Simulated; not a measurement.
All-electron atom: U91+ in 1s1. All-electron calculation, scalar-relativistic Kohn-Sham, r2SCAN, spin-polarised, spherical densities, finite nucleus; open shells are filled with parallel spins first (spin-orbit coupling, left out, can overturn this in heavy ions); meta-GGA in the generalised Kohn-Sham scheme; Fermi nuclear charge, rms radius 5.8571 fm. Program: a radial shooting solver on a logarithmic mesh with Libxc functionals.

Normalised radial functions P(r) = r R(r), r in bohr:

r,1s up
0.0009127,2.8830
0.001054,3.1689
0.001227,3.4932
0.001417,3.8215
0.001637,4.1690
0.001905,4.5543
0.0022,4.9334
0.002541,5.3213
0.002958,5.7333
0.003417,6.1173
0.003946,6.4844
0.004593,6.8393
0.005305,7.1290
0.006127,7.3558
0.007132,7.5069
0.008237,7.5467
0.009513,7.4683
0.01107,7.2419
0.01279,6.8830
0.01477,6.3840
0.01706,5.7566
0.01986,4.9815
0.02293,4.1782
0.02649,3.3544
0.03083,2.5180
0.03561,1.8066
0.04113,1.2110
0.04788,0.7290
0.05529,0.4105

1s up: eigenvalue -131475 eV, 0 radial nodes, <r> = 0.0135 bohr, 90 % of the charge inside 0.0250 bohr.

Run time: the run behind this took 0.02 s (wall time) on one thread (processor not recorded).
